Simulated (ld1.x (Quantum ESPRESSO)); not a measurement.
BLYP PAW dataset for vanadium (V), scalar-relativistic all-electron reference.

ld1.x (Quantum ESPRESSO) 7.5 input, shortened:

```
&input
   title='V', zed=23., rel=1, dft='BLYP', iswitch=3,
   config='[Ar] 3d3 4s1 4p0'
 /
 &inputp
   pseudotype=3, lpaw=.true., tm=.true., lloc=-1, rcloc=1.25,
   nlcc=.true., new_core_ps=.true.,
   which_augfun='GAUSS', rmatch_augfun=1.00
 /
6
4S  1  0   1.00   0.00  1.80  2.50  0.0
4S  1  0   0.00  -0.35  1.80  2.50  0.0
3P  2  1   6.00   0.00  1.45  1.60  0.0
4P  3  1   0.00   0.00  1.45  1.60  0.0
3D  3  2   3.00   0.00  0.95  1.10  0.0
3D  3  2   0.00  -0.60  0.95  1.10  0.0
 &test
   configts(1)='3p6 3d3 4s1 4p0'
 /
```

All-electron outer shells of the reference configuration (BLYP, scalar-relativistic, ld1.x):

| shell | level (eV) | outermost node (bohr) | outermost maximum (bohr) |
| --- | --- | --- | --- |
| 3s | -77.60 | 0.38 | 0.82 |
| 3p | -51.49 | 0.35 | 0.84 |
| 3d | -12.58 | – | 0.88 |
| 4s | -10.95 | 1.17 | 2.59 |
| 4p | -6.86 | 1.29 | 3.20 |

(1) Does the potential have ghost states?

(2) Is the overlap operator S = 1 + Σ q|β⟩⟨β| positive definite (Bessel basis up to 400 Ry)?

(3) Tests: 3p6 3d3 4s2 4p0; 3p6 3d3 4s0 4p0; 3p6 3d2 4s0 4p0; 3p6 3d3 4s1.5 4p0; 3p6 3d2 4s2 4p0; 3p6 3d3.5 4s1.5 4p0; 3p6 3d2 4s2 4p1. Which has the largest error in its energy relative to the reference configuration, and how large is it?

Results:

(1) Ghost state, extra bound levels that the all-electron valence spectrum of the same l lacks: s at -138.3 eV (p not tested). A true bound ghost makes a file unfit for plane-wave use.

(2) No: its lowest eigenvalue is -0.965, in the p channel, so the generalised eigenproblem breaks down once the basis is large enough.

(3) 3p6 3d3 4s0 4p0, with +16 meV (all-electron minus pseudo) on +14.45 eV.

Its overlap operator is not positive definite in a basis up to 400 Ry (lowest eigenvalue p -0.97), so the file is unfit for use: the generalised eigenproblem breaks down once the basis is large enough, and its test numbers describe a broken file.

Timing: the calculation behind this took 1.7 s on one thread (processor not recorded).
